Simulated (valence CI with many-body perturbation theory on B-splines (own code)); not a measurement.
Run record, Ds³⁷⁺

Calculated by relativistic CI+MBPT: five valence electrons over a frozen Dirac-Fock core [Xe] 4f14, a basis of 7 s, 7 p, 8 d, 6 f, 4 g, 1 h functions for each j, with the one-electron correlation potential Σ1 (screened to all orders), the two-electron term Σ2, the three-electron term Σ3, Breit, model QED; selected single and double excitations, second order for the rest, scaled by the run's own slope (own B-spline code, finite nucleus).

Command, and the settings that its task file holds:

```sh
python run_cv.py task.json out
```

```
atom Ds  Z=110  mass_number=282  rms_radius_fm=6.0522
core [Xe] 4f14
valence 5d5
avg = 1
basis = M
beyond = 1
breit = 1
cap = 32000
capref = 2200
cscale = 1
de = 0.0
dress = 0
eps = 2e-08
extrap = 1
h = 0.27
hh = 1
l2 = 3
lcore = 6
maxit = 60
n2 = 5
natural = 1
nlev = 190
nno = [4, 4, 5, 4, 3, 1]
nroot = 40
nsp = [3, 3, 3, 2, 1, 0]
pt2 = 1
qed = 1
rpa = 1
s1 = 1
s2 = 1
s3 = 1
screen = 1
tol = 2e-05
whole = 1
```

It took 11 min on 1 thread of Intel(R) Xeon(R) Processor @ 2.30GHz, with other jobs on the host.

Log. The first blocks belong to the next ion, which gives the ionisation energy. Fields: 2J, parity (1 odd), roots, reference size, generating configurations, candidates as configurations/state functions, variational space P, stored matrix elements, Davidson steps; e2 is the range of second-order energies in hartree. The first line gives the box (bohr), its intervals, the orbitals and the steps of their self-consistent field. Window is the range of levels sought, series limit the energy at which the first omitted orbital would enter, core excitation an estimate of the first excitation out of the core, left out the lowest levels not solved, and shifts from estimates the range by which levels moved from their first estimate, all in cm⁻¹.

```
rmax 5.0 intervals 58 orbitals 59 references ['5d5', '5d4 5f', '5d4 6s', '5d4 6p', '5d3 5f2'] scf 5 t 1.7
2J=0 par=0 roots 2 ref 7 generators 4 cand 2416/4473 P 1202/2200 nnz 0 it 4
2J=0 par=0 roots 2 ref 7 generators 11 cand 9769/24840 P 1809/3532 nnz 2e+06 it 5
   second order: generators 14 cand 13364/34867 e2 -0.00003 -0.00001
reference levels 2164, estimated 431, window 2021967 1/cm; series limit 5582285, core excitation 1263729
2J=5 par=0 roots 11 ref 251 generators 16 cand 15295/462399 P 555/6383 nnz 7.6e+06 it 7
2J=5 par=0 roots 11 ref 251 generators 28 cand 29902/916772 P 2288/29832 nnz 1.3e+08 it 7
   second order: generators 51 cand 42852/1482185 e2 -0.00204 -0.00036
2J=7 par=0 roots 8 ref 268 generators 12 cand 15252/512232 P 471/6399 nnz 8.5e+06 it 4
2J=7 par=0 roots 8 ref 268 generators 22 cand 29750/999988 P 1906/28166 nnz 1.3e+08 it 7
   second order: generators 39 cand 39043/1426732 e2 -0.00220 -0.00057
2J=3 par=0 roots 8 ref 193 generators 13 cand 15213/351042 P 611/6384 nnz 7.9e+06 it 5
2J=3 par=0 roots 8 ref 193 generators 23 cand 29625/675338 P 2592/29259 nnz 1.2e+08 it 8
   second order: generators 39 cand 38427/948328 e2 -0.00086 -0.00024
2J=11 par=0 roots 4 ref 208 generators 8 cand 14736/448333 P 574/6397 nnz 8.5e+06 it 4
2J=11 par=0 roots 4 ref 208 generators 19 cand 30501/909630 P 2152/28132 nnz 1.2e+08 it 6
   second order: generators 36 cand 42216/1431740 e2 -0.00133 -0.00039
2J=9 par=0 roots 6 ref 253 generators 12 cand 15100/503415 P 522/6388 nnz 8.4e+06 it 5
2J=9 par=0 roots 6 ref 253 generators 20 cand 27429/878378 P 2121/28227 nnz 1.3e+08 it 8
   second order: generators 39 cand 41342/1492378 e2 -0.00153 -0.00049
2J=1 par=0 roots 6 ref 108 generators 14 cand 16417/200935 P 1167/6399 nnz 6.2e+06 it 5
2J=1 par=0 roots 6 ref 108 generators 28 cand 28791/368738 P 4228/28000 nnz 7.8e+07 it 6
   second order: generators 44 cand 39047/529796 e2 -0.00016 -0.00008
2J=13 par=0 roots 2 ref 156 generators 4 cand 9028/260037 P 733/6398 nnz 7.9e+06 it 4
2J=13 par=0 roots 2 ref 156 generators 14 cand 29076/741209 P 2723/29271 nnz 1.3e+08 it 6
   second order: generators 26 cand 39287/1092070 e2 -0.00030 -0.00019
2J=5 par=1 roots 11 ref 100 generators 9 cand 10541/267325 P 422/6389 nnz 6.7e+06 it 9
2J=5 par=1 roots 11 ref 100 generators 21 cand 24954/981277 P 1732/31995 nnz 1.3e+08 it 10
   second order: generators 34 cand 35550/1523486 e2 -0.00220 -0.00052
2J=7 par=1 roots 11 ref 99 generators 9 cand 12053/365333 P 373/6404 nnz 7.1e+06 it 7
...
2J=1 par=1 roots 5 ref 48 generators 18 cand 23562/382158 P 3129/31986 nnz 1.2e+08 it 8
   second order: generators 29 cand 33019/571910 e2 -0.00043 -0.00017
2J=15 par=1 roots 2 ref 17 generators 6 cand 10854/237814 P 561/6362 nnz 7.2e+06 it 5
2J=15 par=1 roots 2 ref 17 generators 9 cand 18865/599312 P 2193/30931 nnz 1.3e+08 it 6
   second order: generators 20 cand 28105/927904 e2 -0.00068 -0.00040
2J=17 par=1 roots 1 ref 6 generators 3 cand 5822/77023 P 805/6389 nnz 7.5e+06 it 4
2J=17 par=1 roots 1 ref 6 generators 7 cand 15123/351895 P 2206/23319 nnz 9.4e+07 it 4
   second order: generators 14 cand 21259/510508 e2 -0.00020 -0.00020
left out: unestimated 2907999, estimated 2138307, shifts from estimates -92 to 89
operators 5.2
```

The Davidson iterations converged.

The last digits are not significant, and no measured levels were compared; by estimate large intervals hold to a few tenths of a per cent, small ones and those within an open d or f shell to about a per cent. Excitations out of the core, of the other parity, are not computed and may begin above about 125 eV (a cautious bound); beyond it only levels of the ground parity were kept, without lifetimes.

```
Valence energy                            : -258.6282 hartree
Ionisation energy                         : 1291.6 eV (NIST: 1290 ± 4 eV (theoretical))
Reference configurations for the orbitals : 5d5, 5d4 5f, 5d4 6s, 5d4 6p, 5d3 5f2
Radial orbitals                           : 59
Box radius                                : 4.959 bohr
Largest variational space                 : 31995
Lowest levels                             : (5d3/2^4 5d5/2) J=5/2 0, (5d3/2^3 5d5/2^2) J=5/2 [a] 248770, (5d3/2^3 5d5/2^2) J=7/2 [a] 277620, (5d3/2^3 5d5/2^2) J=3/2 [a] 281650, (5d3/2^3 5d5/2^2) J=11/2 285080, (5d3/2^3 5d5/2^2) J=9/2 296210, (5d3/2^3 5d5/2^2) J=5/2 [b] 304940, (5d3/2^3 5d5/2^2) J=1/2 315090, (5d3/2^3 5d5/2^2) J=7/2 [b] 315110, (5d3/2^3 5d5/2^2) J=3/2 [b] 360260, (5d3/2^2 5d5/2^3) J=5/2 [a] 523320, (5d3/2^2 5d5/2^3) J=7/2 [a] 546460, (5d3/2^2 5d5/2^3) J=11/2 551310, (5d3/2^2 5d5/2^3) J=9/2 [a] 554350 cm⁻¹
```

Levels are named by their leading jj configuration (3d3/2^4 stands for four electrons in 3d with j = 3/2), which in mixed levels can hold well under half, so a name can repeat and another be missing. Letters in brackets count levels of one name in rising energy.
